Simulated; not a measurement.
All-electron atom: Er IV in [Kr] 4d10 4f11 5s2 5p5.75 5f0.25 (fractional occupations, a model configuration).

Calculated with a radial shooting solver on a logarithmic mesh with Libxc functionals: Dirac Kohn-Sham, PBE, spin-unpolarised, spherical densities, point nucleus; open shells fill j = l - 1/2 first.

Energy parts (Ry):
| part | energy |
|---|---|
| total | -26195.4525 |
| kinetic | 28920.4596 |
| electron-nucleus | -64658.2474 |
| Hartree | 10098.6396 |
| exchange-correlation | -556.3043 |

Orbitals (lengths in bohr, moments of r in powers of bohr):
| orbital | occ. | eigenvalue (Ry) | <r> | small-component weight |
|---|---|---|---|---|
| 1s1/2 | 2 | -4214.697 | 0.02037 | 6.48e-02 |
| 2s1/2 | 2 | -709.7973 | 0.08589 | 1.45e-02 |
| 2p1/2 | 2 | -676.1186 | 0.07147 | 1.45e-02 |
| 2p3/2 | 4 | -608.7277 | 0.07875 | 1.33e-02 |
| 3s1/2 | 2 | -161.0806 | 0.2249 | 4.66e-03 |
| 3p1/2 | 2 | -146.3177 | 0.2146 | 4.60e-03 |
| 3p3/2 | 4 | -132.1647 | 0.2283 | 4.26e-03 |
| 3d3/2 | 4 | -106.9443 | 0.2013 | 4.15e-03 |
| 3d5/2 | 6 | -103.8519 | 0.2055 | 4.05e-03 |
| 4s1/2 | 2 | -33.87506 | 0.5077 | 1.50e-03 |
| 4p1/2 | 2 | -27.97541 | 0.5167 | 1.42e-03 |
| 4p3/2 | 4 | -24.78399 | 0.5479 | 1.29e-03 |
| 4d3/2 | 4 | -15.07811 | 0.5759 | 1.11e-03 |
| 4d5/2 | 6 | -14.49673 | 0.5869 | 1.08e-03 |
| 4f5/2 | 6 | -2.80573 | 0.7577 | 6.75e-04 |
| 4f7/2 | 5 | -2.72054 | 0.7701 | 6.60e-04 |
| 5s1/2 | 2 | -6.16984 | 1.226 | 3.17e-04 |
| 5p1/2 | 2 | -4.52067 | 1.361 | 2.56e-04 |
| 5p3/2 | 3.75 | -4.08379 | 1.454 | 2.26e-04 |
| 5d3/2 | 0 | -1.96993 | 2.031 | 1.14e-04 |
| 5d5/2 | 0 | -1.92963 | 2.073 | 1.09e-04 |
| 5f5/2 | 0.25 | -0.75134 | 4.679 | 2.27e-05 |
| 5f7/2 | 0 | -0.74985 | 4.695 | 2.30e-05 |
| 6s1/2 | 0 | -1.82460 | 2.955 | 6.41e-05 |

The highest occupied level is 5f5/2 at -10.223 eV. The configuration is held as typed, so some empty levels lie below it. The density falls to 0.001 e/bohr^3 at r = 3.24 bohr. Summed over all electrons, <r^2> = 38.55 bohr^2, which gives a Langevin (diamagnetic) susceptibility term of -30.5 x 10^-6 cm^3/mol.

Run on one thread of a shared host, so times are rough (Intel(R) Xeon(R) Platinum 8375C CPU @ 2.90GHz): 0.2 s of CPU time, 0.2 s wall, 15 iterations on 2546 mesh points.
